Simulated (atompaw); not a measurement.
# Plane-wave convergence, PAW (atompaw) potential for osmium (Os)

atompaw 4.2.0.5 input, output lines left out:

```
Os 76
LDA-PW scalarrelativistic loggrid 2001 logderivrange -9 5 351
6 6 5 4 0 0
6 1 0
5 2 6
0 0 0
c
c
c
c
v
v
c
c
c
v
v
c
c
v
c
2
2.60 2.60 1.90 2.00
n
n
y
-0.15
n
custom polynom gramschmidtortho besselshape
3 0 troulliermartins
1.30
2.60
1.75
2.60
2.60
2.60
```

The pseudo-atom Hamiltonian at the reference potential is diagonalised in spherical Bessel functions j_l(qr) that vanish at 20 bohr, with q² up to the cutoff. All-electron valence levels (Ry): 5s -6.7499, 6s -0.4688, 5p -3.7524, 6p -0.1024, 5d -0.4749.

Task: How do the lowest levels (Ry) of each channel move with the cutoff, and are there ghosts?

Result:

```
cutoff (Ry)     s #1     s #2     p #1     p #2     d #1    f #1    f #2  Σ f·Δε (mRy)
          8  -6.0521  -0.4685  -0.2020  -0.0600  -0.3828  0.1137  0.2388       23252.1
         15  -6.7276  -0.4688  -3.6340  -0.1023  -0.4735  0.1137  0.2388         764.3
         25  -6.7439  -0.4688  -3.7506  -0.1024  -0.4748  0.1137  0.2388          24.0
         40  -6.7494  -0.4688  -3.7519  -0.1024  -0.4749  0.1137  0.2388           4.4
         55  -6.7497  -0.4688  -3.7524  -0.1024  -0.4749  0.1137  0.2388           1.0
         80  -6.7499  -0.4688  -3.7524  -0.1024  -0.4749  0.1137  0.2388           0.1
        400  -6.7500  -0.4688  -3.7525  -0.1024  -0.4749  0.1137  0.2388           0.0
```

Result: no extra level below or beside the all-electron valence levels (s, p, d, f tested); 10 mRy is reached at 35 Ry and 1 mRy at 60 Ry.

Cost: the atompaw run behind this took 9.6 s (wall time) on one thread (processor not recorded).
